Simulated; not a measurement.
Saddle point of C2H6AlClO, closed shell (C₂H₆AlClO ([CH3][O][Al]([CH3])[Cl]) → CH₂O ([CH2][O]) + AlCl + CH₄; bonds formed: C2–H5; bonds broken: Al1–C2, Al1–O3, C4–H5), PBE0-D4/def2-TZVP structure:

```
11
angstrom
Al -0.5072 1.1135 1.0131
C 1.2578 -0.3739 0.4793
O -1.1881 1.3239 -0.6539
C -0.8828 0.2009 -1.2727
H 0.2926 -0.2284 -0.3382
Cl -1.8098 -0.0257 2.2728
H 2.0764 0.3274 0.3460
H 1.1507 -0.6479 1.5293
H 1.5016 -1.3062 -0.0419
H -1.5249 -0.6678 -1.1038
H -0.3661 0.2843 -2.2299
```

Energies are electronic, without zero-point energy. Barriers and step energies count from the start structure reached by relaxing down the imaginary mode; all methods use the PBE0-D4 structures, on which another method's saddle can fall below an end. Basis: def2-TZVPP, with def2-QZVPP for the basis limit; cores frozen in the correlated methods. B3LYP uses VWN-RPA correlation. Extrapolation: Hartree–Fock as exp(−7.88 √X), correlation as X^−2.97.

```tsv
method	barrier (kJ/mol)	step energy (kJ/mol)
SPW92	?	278.4
PBE-D4	322.5	237.0
BLYP-D4	335.3	214.9
r2SCAN-D4	361.4	278.2
B97M-V	378.9	257.2
PBE0-D4	376.1	259.7
B3LYP-D4	378.6	237.7
r2SCAN0-D4	400.3	285.7
BHLYP-D4	442.8	258.5
CAM-B3LYP-D4	?	258.2
wB97X-V	434.5	266.4
wB97M-V	?	246.6
B2PLYP	387.8	252.6
PBE-QIDH	407.0	280.1
RPA on PBE	373.9	229.0
HF	545.9	248.5
MP2	382.5	271.8
CCSD	422.9	254.6
CCSD(T)	383.7	251.2
```

Question: Fill in the withheld barriers. (Judge from chemistry; the value comes from the calculation.)

Answer: The calculation gives: CAM-B3LYP-D4 419.8; wB97M-V 414.3; SPW92 310.3 kJ/mol. Each is the energy of the saddle less that of the start structure, by the same method.

For comparison, the barrier by CCSD(T) at an estimated basis limit (MP2 extrapolated from triple and quadruple zeta, plus CCSD(T) − MP2 in triple zeta) is 385.1 kJ/mol.

The T1 diagnostic stays at or below 0.018. The restricted Hartree–Fock reference is unstable towards an unrestricted one at one or more of these structures. The program raised a doubt about the electronic state. A large double-excitation amplitude points to some diradical character; no triplet was computed.

Labels in which every atom is bracketed show which atoms are joined, not bond orders.

For scale, one of the runs: CCSD(T)/def2-TZVPP, 261 basis functions, launched by `dft run in.yaml --threads 8 --pin off --events-out ev --progress --plain --max-ram 19148MiB`. The run took 47 s on 8 CPU threads of an Intel Xeon 6975P-C (shared host), with 6.8 GiB of host memory at its peak.
